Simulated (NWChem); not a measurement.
System: CH₈AlP; SMILES of its parts P.[CH3][AlH2]

The following NWChem deck was run.

```
start job
memory heap 200 mb stack 900 mb global 1100 mb
geometry units angstroms noautosym nocenter noautoz
  Al    -0.818981     0.828127    -0.101805
  H     -1.777570     0.794297     1.186905
  H     -1.494731     0.511922    -1.524584
  C      0.837730     1.903546    -0.040568
  H      0.586555     2.970325    -0.177756
  H      1.550620     1.644919    -0.841097
  H      1.365816     1.828645     0.924563
  P      0.087012    -1.538825     0.239258
  H      0.779947    -1.871641     1.431891
  H      1.003344    -2.091984    -0.692220
  H     -0.862139    -2.591979     0.248641
end
basis spherical
  Al library 6-31g*
  H library 6-31g*
  C library 6-31g*
  P library 6-31g*
end
dft
  xc hfexch
  iterations 150
end
property
  shielding 8 1 2 4 5 6 8 9 11
end
task dft property
```

Parts of the log:

```
             Northwest Computational Chemistry Package (NWChem) 7.3.0
             --------------------------------------------------------

                             Geometry "geometry" -> ""
                             -------------------------

 Output coordinates in angstroms (scale by  1.889725989 to convert to a.u.)

  No.       Tag          Charge          X              Y              Z
 ---- ---------------- ---------- -------------- -------------- --------------
    1 Al                  13.0000    -0.81898100     0.82812700    -0.10180500
    2 H                    1.0000    -1.77757000     0.79429700     1.18690500
    3 H                    1.0000    -1.49473100     0.51192200    -1.52458400
    4 C                    6.0000     0.83773000     1.90354600    -0.04056800
    5 H                    1.0000     0.58655500     2.97032500    -0.17775600
    6 H                    1.0000     1.55062000     1.64491900    -0.84109700
    7 H                    1.0000     1.36581600     1.82864500     0.92456300
    8 P                   15.0000     0.08701200    -1.53882500     0.23925800
    9 H                    1.0000     0.77994700    -1.87164100     1.43189100
   10 H                    1.0000     1.00334400    -2.09198400    -0.69222000
   11 H                    1.0000    -0.86213900    -2.59197900     0.24864100

 Effective nuclear repulsion energy (a.u.)     142.5752801804

  xc_inp: hfexch multiplicative factor not found.
                              NWChem Property Module
                              ----------------------

  itol2e modified to match energy
  convergence criterion.

                                 NWChem DFT Module
                                 -----------------

 Summary of "ao basis" -> "ao basis" (spherical)
 ------------------------------------------------------------------------------
       Tag                 Description            Shells   Functions and Types
 ---------------- ------------------------------  ------  ---------------------
 Al                          6-31g*                  8       18   4s3p1d
 H                           6-31g*                  2        2   2s
 C                           6-31g*                  6       14   3s2p1d
 P                           6-31g*                  8       18   4s3p1d

  itol2e modified to match energy
  convergence criterion.

            General Information
            -------------------
          SCF calculation type: DFT
          Wavefunction type:  closed shell.
          No. of atoms     :    11
          No. of electrons :    42
           Alpha electrons :    21
            Beta electrons :    21
          Charge           :     0
          Spin multiplicity:     1
          Use of symmetry is: off; symmetry adaption is: off
          Maximum number of iterations: 150
          AO basis - number of functions:    66
                     number of shells:    38
          Convergence on energy requested:  1.00D-07
          Convergence on density requested:  1.00D-05
          Convergence on gradient requested:  5.00D-04

              XC Information
              --------------
                     Hartree-Fock (Exact) Exchange  1.000

      Superposition of Atomic Density Guess
      -------------------------------------

 Sum of atomic energies:        -624.13489203

      Non-variational initial energy
      ------------------------------

 Total energy =    -625.241274
 1-e energy   =   -1145.819553
 2-e energy   =     378.002998
 HOMO         =      -0.336596
 LUMO         =       0.044712

   convergence    iter        energy       DeltaE   RMS-Dens  Diis-err
 ---------------- ----- ----------------- --------- --------- ---------
 d= 0,ls=0.0,diis     1   -625.0672942251 -7.68D+02  7.20D-03  2.36D-01
 d= 0,ls=0.0,diis     2   -625.1160229475 -4.87D-02  2.54D-03  2.57D-02
 d= 0,ls=0.0,diis     3   -625.1209147963 -4.89D-03  1.14D-03  3.06D-03
 d= 0,ls=0.0,diis     4   -625.1216370728 -7.22D-04  2.37D-04  7.40D-05
 d= 0,ls=0.0,diis     5   -625.1216580071 -2.09D-05  8.29D-05  3.75D-06
  Resetting Diis
 d= 0,ls=0.0,diis     6   -625.1216595967 -1.59D-06  1.48D-05  1.13D-07
 d= 0,ls=0.0,diis     7   -625.1216596437 -4.69D-08  1.61D-06  4.15D-09

         Total DFT energy =     -625.121659643660
      One electron energy =    -1148.528707598712
           Coulomb energy =      429.653791772790
    Exchange-Corr. energy =      -48.822023998138
 Nuclear repulsion energy =      142.575280180399

 Numeric. integr. density =        0.000000000000

                       DFT Final Molecular Orbital Analysis
                       ------------------------------------

 Vector   19  Occ=2.000000D+00  E=-4.214598D-01
              MO Center= -3.6D-01, -2.9D-01,  6.3D-02, r^2= 4.1D+00
   Bfn.  Coefficient  Atom+Function         Bfn.  Coefficient  Atom+Function
  ----- ------------  ---------------      ----- ------------  ---------------
    50      0.432854   8 P  py               52      0.260761   8 P  s
    54      0.247064   8 P  py               48      0.238499   8 P  s
     6     -0.174568   1 Al s                46     -0.162906   8 P  py
    10     -0.150394   1 Al s                49     -0.150258   8 P  px
    20     -0.143772   2 H  s                22     -0.143844   3 H  s

 Vector   20  Occ=2.000000D+00  E=-3.904099D-01
              MO Center= -1.4D+00,  6.8D-01, -1.5D-01, r^2= 2.9D+00
   Bfn.  Coefficient  Atom+Function         Bfn.  Coefficient  Atom+Function
  ----- ------------  ---------------      ----- ------------  ---------------
     9      0.315737   1 Al pz               20      0.315142   2 H  s
    22     -0.315366   3 H  s                19      0.223027   2 H  s
    21     -0.223173   3 H  s                 5     -0.139831   1 Al pz
    17      0.084048   1 Al d  1             13      0.082330   1 Al pz
    27     -0.060044   4 C  pz               62     -0.054164   9 H  s

 Vector   21  Occ=2.000000D+00  E=-3.819539D-01
              MO Center= -3.8D-02,  1.4D+00, -7.6D-02, r^2= 2.9D+00
   Bfn.  Coefficient  Atom+Function         Bfn.  Coefficient  Atom+Function
  ----- ------------  ---------------      ----- ------------  ---------------
    25      0.325706   4 C  px                7     -0.284905   1 Al px
    29      0.240528   4 C  px               26      0.223466   4 C  py
    30      0.177465   4 C  py               20      0.162835   2 H  s
    22      0.162351   3 H  s                28     -0.149330   4 C  s
     8     -0.134480   1 Al py                3      0.130705   1 Al px

 Vector   22  Occ=0.000000D+00  E= 1.141421D-01
              MO Center= -7.9D-01,  4.0D-01, -5.4D-02, r^2= 7.6D+00
   Bfn.  Coefficient  Atom+Function         Bfn.  Coefficient  Atom+Function
  ----- ------------  ---------------      ----- ------------  ---------------
    12      1.067179   1 Al py               52      0.783213   8 P  s
    53      0.528367   8 P  px               66      0.515703  11 H  s
    54      0.497552   8 P  py               62     -0.427176   9 H  s
    64     -0.427723  10 H  s                28     -0.384572   4 C  s
    10     -0.175097   1 Al s                11     -0.172347   1 Al px

 Vector   23  Occ=0.000000D+00  E= 1.315102D-01
              MO Center= -3.0D-01, -1.7D-01,  5.4D-02, r^2= 7.1D+00
   Bfn.  Coefficient  Atom+Function         Bfn.  Coefficient  Atom+Function
  ----- ------------  ---------------      ----- ------------  ---------------
    52      0.873965   8 P  s                66     -0.846019  11 H  s
    11     -0.786905   1 Al px               53     -0.752002   8 P  px
    12      0.706590   1 Al py               10     -0.671604   1 Al s
    28      0.388504   4 C  s                48      0.216207   8 P  s
    38     -0.182157   5 H  s                64      0.178481  10 H  s

 Vector   24  Occ=0.000000D+00  E= 1.324702D-01
              MO Center= -3.8D-02, -1.4D+00,  2.1D-01, r^2= 3.6D+00
   Bfn.  Coefficient  Atom+Function         Bfn.  Coefficient  Atom+Function
  ----- ------------  ---------------      ----- ------------  ---------------
    55      1.214823   8 P  pz               62     -0.968907   9 H  s
    64      0.964555  10 H  s                51      0.307127   8 P  pz
    22      0.179981   3 H  s                20     -0.178060   2 H  s
    61     -0.130474   9 H  s                63      0.129536  10 H  s
    54      0.125615   8 P  py               53     -0.118882   8 P  px

     Multipole analysis of the density
     ---------------------------------

[...]

          -----------------------------------------
          Chemical Shielding Tensors (GIAO, in ppm)
          -----------------------------------------

                                NWChem CPHF Module
                                ------------------

  scftype          =     RHF
  nclosed          =       21
  nopen            =        0
  variables        =      945
  # of vectors     =        3
  tolerance        = 0.10D-03
  level shift      = 0.00D+00
  max iterations   =       50
  max subspace     =       30

 SCF residual:    3.3645087521913328E-005

Iterative solution of linear equations
  No. of variables      945
  No. of equations        3
  Maximum subspace       30
        Iterations       50
       Convergence  1.0D-04

   iter   nsub   residual    time
   ----  ------  --------  ---------
     1      3    1.05D+00      10.4
     2      6    1.48D-01      11.5
     3      9    1.67D-02      12.6
     4     12    3.39D-03      13.6
     5     15    5.25D-04      14.7
     6     18    9.45D-05      15.8

      Atom:    1  Al
        Diamagnetic
    794.2094     -2.0557      0.7315
     -2.0557    800.4858     -1.3838
      0.7315     -1.3838    789.4758

        Paramagnetic
   -250.8590     35.3319      1.0744
     35.3319   -309.1056      5.0294
      1.0744      5.0294   -296.6561

        Total Shielding Tensor
    543.3504     33.2763      1.8059
     33.2763    491.3803      3.6457
      1.8059      3.6457    492.8197

           isotropic =     509.1835
          anisotropy =      75.8358

          Principal Components and Axis System
                 1           2           3
              559.7407    493.0094    474.8003

      1         0.8971     -0.1034     -0.4296
      2         0.4392      0.1027      0.8925
      3         0.0481      0.9893     -0.1375

      Atom:    2  H
        Diamagnetic
     29.7403     -1.4333     -5.3595
     -1.4333     26.9293      0.4601
     -5.3595      0.4601     29.5012

        Paramagnetic
     -0.6369      0.9128      1.6458
      0.9128     -0.3647     -0.3429
      1.6458     -0.3429     -1.1597

        Total Shielding Tensor
     29.1034     -0.5204     -3.7137
     -0.5204     26.5646      0.1172
     -3.7137      0.1172     28.3415

           isotropic =      28.0032
          anisotropy =       6.7335

          Principal Components and Axis System
                 1           2           3
               32.4922     26.5712     24.9462

      1         0.7419     -0.0514      0.6686
      2        -0.0783      0.9836      0.1624
      3        -0.6660     -0.1729      0.7257

      Atom:    3  C
        Diamagnetic
    252.2037      4.7701      0.1660
      4.7701    251.3584     -0.0736
      0.1660     -0.0736    245.8903

        Paramagnetic
    -44.4483    -10.6174     -0.0691
    -10.6174    -41.6060     -0.2470
     -0.0691     -0.2470    -33.2414

        Total Shielding Tensor
    207.7554     -5.8473      0.0969
     -5.8473    209.7524     -0.3205
      0.0969     -0.3205    212.6489

           isotropic =     210.0522
          anisotropy =       7.0186

          Principal Components and Axis System
                 1           2           3
              214.7313    212.6053    202.8202

      1        -0.6367     -0.1045      0.7640
      2         0.7571      0.1031      0.6451
      3        -0.1462      0.9892      0.0135

      Atom:    4  H
        Diamagnetic
     25.7097     -0.8488      0.3019
     -0.8488     40.7330     -1.8641
      0.3019     -1.8641     23.8911

        Paramagnetic
      3.9776     -0.8454     -0.0547
     -0.8454     -0.2123      0.4894
     -0.0547      0.4894      5.2849

        Total Shielding Tensor
     29.6872     -1.6941      0.2473
     -1.6941     40.5206     -1.3747
      0.2473     -1.3747     29.1760

           isotropic =      33.1280
          anisotropy =      11.7256

          Principal Components and Axis System
                 1           2           3
               40.9450     29.4317     29.0072

      1        -0.1503      0.9832     -0.1033
      2         0.9816      0.1609      0.1029
      3        -0.1178      0.0859      0.9893

      Atom:    5  H
        Diamagnetic
     32.7385      0.0500     -7.5530
      0.0500     27.0089      1.1289
     -7.5530      1.1289     30.8243

        Paramagnetic
      1.6638     -0.5908      2.1788
     -0.5908      3.8851      0.0648
      2.1788      0.0648      3.5421

        Total Shielding Tensor
     34.4023     -0.5408     -5.3742
     -0.5408     30.8940      1.1937
     -5.3742      1.1937     34.3664

           isotropic =      33.2209
          anisotropy =      10.0565

          Principal Components and Axis System
                 1           2           3
               39.9252     30.8428     28.8946

      1         0.6978      0.2652      0.6654
      2        -0.1348      0.9610     -0.2417
      3        -0.7035      0.0790      0.7063

      Atom:    6  P
        Diamagnetic
    966.9642      0.0961      0.0261
      0.0961    968.2244     -0.1573
      0.0261     -0.1573    966.6369

        Paramagnetic
   -395.3631      0.4272     -0.2014
      0.4272   -396.0448      0.2748
     -0.2014      0.2748   -393.8640

        Total Shielding Tensor
    571.6011      0.5233     -0.1753
      0.5233    572.1796      0.1174
     -0.1753      0.1174    572.7729

           isotropic =     572.1845
          anisotropy =       0.9273

          Principal Components and Axis System
                 1           2           3
              572.8027    572.4878    571.2631

      1        -0.0995      0.5134      0.8524
      2         0.1030      0.8573     -0.5043
      3         0.9897     -0.0376      0.1382

      Atom:    7  H
        Diamagnetic
     28.3294     -1.5702      6.3404
     -1.5702     26.1319     -3.2454
      6.3404     -3.2454     35.6996

        Paramagnetic
     -0.2641      0.4418     -2.3711
      0.4418      0.6952      0.7524
     -2.3711      0.7524     -3.1504

        Total Shielding Tensor
     28.0653     -1.1284      3.9693
     -1.1284     26.8270     -2.4931
      3.9693     -2.4931     32.5492

           isotropic =      29.1472
          anisotropy =       9.8315

          Principal Components and Axis System
                 1           2           3
               35.7016     26.1661     25.5739

      1         0.4747      0.5946      0.6489
      2        -0.2935      0.8020     -0.5202
      3         0.8298     -0.0565     -0.5552

      Atom:    8  H
        Diamagnetic
     31.7532      7.9579     -0.0747
      7.9579     33.5592     -0.0908
     -0.0747     -0.0908     24.6178

        Paramagnetic
     -1.9268     -2.7155     -0.0425
     -2.7155     -1.8470      0.0258
     -0.0425      0.0258      1.1495

        Total Shielding Tensor
     29.8264      5.2424     -0.1172
      5.2424     31.7122     -0.0650
     -0.1172     -0.0650     25.7673

           isotropic =      29.1019
          anisotropy =      10.4931

          Principal Components and Axis System
                 1           2           3
               36.0974     25.7728     25.4357

      1         0.6415     -0.1031      0.7602
      2         0.7671      0.1019     -0.6334
      3        -0.0121      0.9894      0.1445
```

Level: Hartree-Fock/6-31G* (spherical d), GIAO. The geometry was optimised at PBE0/def2-SVP. The output numbers the shielded atoms by their place in the input's list. The printed shielding anisotropy is the first printed principal value minus the mean of the other two.
